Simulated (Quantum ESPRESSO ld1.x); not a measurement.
The numbers below are computed, except where a source is named.
Species: Th4+. Configuration: [Rn].

Level of theory: Dirac Kohn-Sham, HCTH/120, spin-unpolarised, spherical densities, point nucleus (ld1.x of Quantum ESPRESSO 7.5).

Energy parts (hartree):
part                     energy
total                 -26548.93
kinetic                32198.19
electron-nucleus      -68110.88
Hartree                 9837.57
exchange-correlation    -473.81

Orbitals (lengths in bohr, moments of r in powers of bohr; <r^-3> diverges for s and p1/2; r(max) is where P^2 peaks):
orbital  occ.  eigenvalue (hartree)  <r^-3>    r(max)      <r>  small-component weight
1s1/2       2              -4035.99       -  0.008438  0.01409                1.21e-01
2s1/2       2              -749.196       -   0.05017  0.05842                2.84e-02
2p1/2       2              -721.933       -   0.03601  0.04745                2.85e-02
2p3/2       4              -595.753   32620   0.04469  0.05741                2.43e-02
3s1/2       2              -188.805       -    0.1415   0.1520                9.73e-03
3p1/2       2              -176.446       -    0.1311   0.1430                9.68e-03
3p3/2       4              -147.526    8016    0.1484   0.1609                8.44e-03
3d3/2       4              -127.862    1425    0.1143   0.1389                8.34e-03
3d5/2       6              -121.919    1110    0.1189   0.1442                8.03e-03
4s1/2       2              -48.4408       -    0.3153   0.3313                3.50e-03
4p1/2       2              -42.9160       -    0.3114   0.3300                3.40e-03
4p3/2       4              -35.4463    2090    0.3454   0.3661                2.92e-03
4d3/2       4              -26.6137   346.7    0.3334   0.3638                2.72e-03
4d5/2       6              -25.2295   263.1    0.3433   0.3747                2.60e-03
4f5/2       6              -13.6203   63.90    0.2934   0.3666                2.26e-03
4f7/2       8              -13.2663   59.97    0.2978   0.3721                2.21e-03
5s1/2       2              -11.6505       -    0.6598   0.6966                1.10e-03
5p1/2       2              -9.54332       -    0.6808   0.7269                1.01e-03
5p3/2       4              -7.82175   480.0    0.7524   0.8057                8.47e-04
5d3/2       4              -4.73984   64.93    0.8189   0.9090                6.64e-04
5d5/2       6              -4.48497   48.68    0.8427   0.9370                6.29e-04
6s1/2       2              -2.88982       -     1.406    1.513                2.78e-04
6p1/2       2              -2.26549       -     1.529    1.669                2.28e-04
6p3/2       4              -1.95118   86.84     1.701    1.856                1.88e-04

The highest occupied level is 6p3/2 at -53.094 eV. The density falls to 0.001 e/bohr^3 at r = 3.50 bohr. Summed over all electrons, <r^2> = 47.01 bohr^2, which gives a Langevin (diamagnetic) susceptibility term of -37.2 x 10^-6 cm^3/mol.

Run on one thread of a shared host, so times are rough (Intel(R) Xeon(R) Processor @ 2.60GHz): 0.83 s of CPU time, 0.88 s wall, 32 iterations on 2139 mesh points.
